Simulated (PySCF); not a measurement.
Write Cartesian coordinates for `P[SiH2]C#C` as optimised with PBE0-D3(BJ)/def2-SVP.

```xyz
9
C2H5PSi angstrom
C      2.329   -0.411    0.060
C      1.247    0.143   -0.009
Si    -0.407    0.925   -0.119
P     -2.091   -0.584    0.013
H      3.287   -0.897    0.122
H     -0.524    1.638   -1.424
H     -0.565    1.901    0.998
H     -1.470   -1.473   -0.918
H     -1.523   -1.233    1.152
```

Orientation and origin are arbitrary. Atoms count from 1 in this order. Si3 (SiH2 silicon) is tetrahedral (angles from 108.2° to 112.6°). The 4 heavy atoms lie in one plane (0.002 Å rms). P4 (three-coordinate phosphorus) is pyramidal (angles 93.7°, 93.1° and 93.1°, sum 279.8°, 0.87 Å off the plane of its three neighbours).

Bonds between heavy atoms (Å): C1≡C2 1.217, C2–Si3 1.834, Si3–P4 2.264.

Level of theory: PBE0-D3(BJ)/def2-SVP geometry optimisation, gas phase in PySCF.

Point group: Cs (tolerance 0.08 Å). No frequency check. The numbers are those of one conformer (C2–Si3–P4–H -46° and 48°).

Time and hardware: the PBE0-D3(BJ)/def2-SVP geometry optimisation behind this (9 atoms in its input) took 19 s on one thread (processor not recorded).
